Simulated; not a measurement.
Minus the highest occupied eigenvalue as an estimate of the ionisation energy, W20+ to W39+. The LB94 potential has the -1/r tail that LDA and GGA lack but no energy functional. Calculated with a radial shooting solver on a logarithmic mesh with Libxc functionals: scalar-relativistic Kohn-Sham, LB94 model potential, spin-polarised, spherical densities, finite nucleus; open shells are filled with parallel spins first (spin-orbit coupling, left out, can overturn this in heavy ions); Fermi nuclear charge, rms radius 5.3658 fm.

W20+: configuration [Kr] 4d10 4f8; HOMO 4f down; -e(HOMO) (eV) 543.46; <r> (bohr) 0.495; IE, NIST (eV) 543; kind semi-emp.
W21+: configuration [Kr] 4d10 4f7; HOMO 4f up; -e(HOMO) (eV) 593.55; <r> (bohr) 0.484; IE, NIST (eV) 595; kind semi-emp.
W22+: configuration [Kr] 4d10 4f6; HOMO 4f up; -e(HOMO) (eV) 638.03; <r> (bohr) 0.476; IE, NIST (eV) 641; kind semi-emp.
W23+: configuration [Kr] 4d10 4f5; HOMO 4f up; -e(HOMO) (eV) 683.65; <r> (bohr) 0.468; IE, NIST (eV) 686; kind semi-emp.
W24+: configuration [Kr] 4d10 4f4; HOMO 4f up; -e(HOMO) (eV) 730.39; <r> (bohr) 0.460; IE, NIST (eV) 734; kind semi-emp.
W25+: configuration [Kr] 4d10 4f3; HOMO 4f up; -e(HOMO) (eV) 778.23; <r> (bohr) 0.452; IE, NIST (eV) 784; kind semi-emp.
W26+: configuration [Kr] 4d10 4f2; HOMO 4f up; -e(HOMO) (eV) 827.15; <r> (bohr) 0.445; IE, NIST (eV) 833; kind semi-emp.
W27+: configuration [Kr] 4d10 4f1; HOMO 4f up; -e(HOMO) (eV) 877.13; <r> (bohr) 0.439; IE, NIST (eV) 881; kind semi-emp.
W28+: configuration [Kr] 4d10; HOMO 4d; -e(HOMO) (eV) 1133.1; <r> (bohr) 0.451; IE, NIST (eV) 1132; kind semi-emp.
W29+: configuration [Kr] 4d9; HOMO 4d down; -e(HOMO) (eV) 1182.7; <r> (bohr) 0.447; IE, NIST (eV) 1180; kind semi-emp.
W30+: configuration [Kr] 4d8; HOMO 4d down; -e(HOMO) (eV) 1232.9; <r> (bohr) 0.443; IE, NIST (eV) 1230; kind semi-emp.
W31+: configuration [Kr] 4d7; HOMO 4d down; -e(HOMO) (eV) 1283.8; <r> (bohr) 0.439; IE, NIST (eV) 1283; kind semi-emp.
W32+: configuration [Kr] 4d6; HOMO 4d down; -e(HOMO) (eV) 1335.2; <r> (bohr) 0.435; IE, NIST (eV) 1335; kind semi-emp.
W33+: configuration [Kr] 4d5; HOMO 4d up; -e(HOMO) (eV) 1394.5; <r> (bohr) 0.432; IE, NIST (eV) 1387; kind semi-emp.
W34+: configuration [Kr] 4d4; HOMO 4d up; -e(HOMO) (eV) 1447.4; <r> (bohr) 0.429; IE, NIST (eV) 1460; kind semi-emp.
W35+: configuration [Kr] 4d3; HOMO 4d up; -e(HOMO) (eV) 1500.8; <r> (bohr) 0.425; IE, NIST (eV) 1512; kind semi-emp.
W36+: configuration [Kr] 4d2; HOMO 4d up; -e(HOMO) (eV) 1554.9; <r> (bohr) 0.421; IE, NIST (eV) 1569; kind semi-emp.
W37+: configuration [Kr] 4d1; HOMO 4d up; -e(HOMO) (eV) 1609.6; <r> (bohr) 0.418; IE, NIST (eV) 1622; kind semi-emp.
W38+: configuration [Kr]; HOMO 4p; -e(HOMO) (eV) 1859.4; <r> (bohr) 0.416; IE, NIST (eV) 1830; kind semi-emp.
W39+: configuration [Ar] 3d10 4s2 4p5; HOMO 4p down; -e(HOMO) (eV) 1915.0; <r> (bohr) 0.414; IE, NIST (eV) 1883; kind semi-emp.

Reference values: NIST Atomic Spectra Database (exp. = measured, semi-emp. = semi-empirical, theory = theoretical value adopted there). Open shells are spherical and high-spin; term and fine-structure splittings are not resolved. Spin-orbit splitting is averaged out at the scalar-relativistic level.

Timing: 20 timed runs behind this took 0.13 to 0.19 s of wall time each (median 0.16 s), on one thread (processor not recorded).
